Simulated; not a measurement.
Starting geometry of a relaxation: Cl2H4O2Si2 (intended: SMILES O[Si@H](Cl)[Si@H](O)Cl), every atom displaced at random, sigma 0.10 A.

```xyz
10

O     -2.3021    -0.0720    -0.7706
Si    -1.0796     0.0419     0.4345
Cl    -1.0827     1.8561     1.7920
Si     1.0729    -0.5309    -0.5364
O      2.0894    -0.6184     0.8563
Cl     1.4349     0.9956    -1.8828
H     -1.8748     0.8977    -1.3213
H     -1.3638    -1.2274     1.3031
H      0.9568    -1.7639    -1.1405
H      2.1490     0.4211     1.2658
```
Charge 0, spin multiplicity 1.

The numbers are results of PBE/def2-TZVP, restricted, not measurements.

After 13 energy evaluations the energy has fallen by 48.2 kcal/mol and the intended bonds are there. Against the start: Newly counted as bonds: O1–H7 (1.19 → 0.97 Å). The end point (C2): minimum.

Final geometry:
```xyz
10

O     -2.1808     0.3867    -0.6944
Si    -1.1266    -0.1223     0.4730
Cl    -0.7304     1.3759     1.8832
Si     1.0177    -0.5419    -0.4221
O      2.2071    -0.2267     0.6820
Cl     1.0827     0.7788    -2.0476
H     -1.7863     0.9422    -1.3891
H     -1.8243    -1.2178     1.1990
H      1.3142    -1.8968    -0.9610
H      2.0265     0.5217     1.2772
```

Bonds are judged by distance (1.2 times the sum of covalent radii, 1.32 for bridging hydrogen, 1.5 where pieces are held stiffly; atoms across a flat four-ring of two O, N, S or halogen bridges, and doubly bridged s-block atoms, are not joined).
